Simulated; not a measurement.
Input (B3LYP-D3(BJ)/def2-TZVP):

Input:
```yaml
crystal:
  periodic: [false, false, false]
  atoms:
    - {symbol: F, position_ang: [-0.02254151, 1.35002498, 0.01728109]}
    - {symbol: C, position_ang: [0.01463430, 0.05629042, 0.00207643]}
    - {symbol: Cl, position_ang: [1.49679583, -0.63790679, -0.00503095]}
    - {symbol: Cl, position_ang: [-1.42488322, -0.72219247, -0.00861388]}
basis:
  gaussian:
    orbitals: def2-TZVP
hamiltonian:
  xc: b3lyp
  dispersion: d3bj
total_charge: 1
relax: {f_tol: 0.002, max_steps: 150}
```

End of the output:

```
relax step   4: F+E_penalty+E_count = -28792.31784937 eV  Δ(F+E_penalty+E_count) = -5.544e-3 eV  max|allowed force component| = 1.836e-2 eV/Å  Δτ_max = 0.0127 Å  (32 SCF iters, accepted)
these checks for a lower state are left out or cut short: starts, cluster_reference, orbital_swaps, neighbouring_geometries, increment
integrals: 0.05 GiB planned
862 factors; their error is unknown
mean field: 0.48 GiB planned
mean field -28792.15401341 eV, -1058.0921439700 hartree, gradient 7.5e-6 eV, S^2 0.000000; 0 other end points of the search recorded, 0 dependent functions left out
the calculation of the forces begins
reference -28792.15420981 eV, -1058.0921511875 hartree; 24, 24 occupied and 112, 112 virtual orbitals, 862 factors
relax step   5: F+E_penalty+E_count = -28792.31786439 eV  Δ(F+E_penalty+E_count) = -1.502e-5 eV  max|allowed force component| = 6.807e-3 eV/Å  Δτ_max = 0.0006 Å  (32 SCF iters, accepted)
these checks for a lower state are left out or cut short: starts, cluster_reference, orbital_swaps, neighbouring_geometries, increment
integrals: 0.05 GiB planned
862 factors; their error is unknown
mean field: 0.48 GiB planned
mean field -28792.15401951 eV, -1058.0921441939 hartree, gradient 7.5e-6 eV, S^2 0.000000; 0 other end points of the search recorded, 0 dependent functions left out
the calculation of the forces begins
reference -28792.15421591 eV, -1058.0921514116 hartree; 24, 24 occupied and 112, 112 virtual orbitals, 862 factors
relax step   6: F+E_penalty+E_count = -28792.31786533 eV  Δ(F+E_penalty+E_count) = -9.409e-7 eV  max|allowed force component| = 3.462e-4 eV/Å  Δτ_max = 0.0002 Å  (33 SCF iters, accepted)
integrals: 0.05 GiB planned
862 factors; their error is unknown
mean field: 0.48 GiB planned
mean field evaluation 64: about -28792.0639 eV, gradient 3.4e0 eV
mean field -28792.15401951 eV, -1058.0921441939 hartree, gradient 7.5e-6 eV, S^2 0.000000; 1 other end points of the search recorded, 0 dependent functions left out
the calculation of the forces begins
reference -28792.15421591 eV, -1058.0921514116 hartree; 24, 24 occupied and 112, 112 virtual orbitals, 862 factors
Total energy: -28792.31806173 eV, -1058.0981726345 hartree
Atom 0 at    -0.022450     1.344610     0.017422 Å, force    -0.000017    -0.000266    -0.000011 eV/Å
Atom 1 at     0.014134     0.076194     0.002203 Å, force     0.000139     0.000346     0.000025 eV/Å
Atom 2 at     1.481523    -0.645623    -0.005182 Å, force     0.000094    -0.000014    -0.000006 eV/Å
Atom 3 at    -1.409202    -0.728964    -0.008730 Å, force    -0.000216    -0.000066    -0.000007 eV/Å
Dipole moment:     0.004407    -0.153010    -0.001836 e Å
```
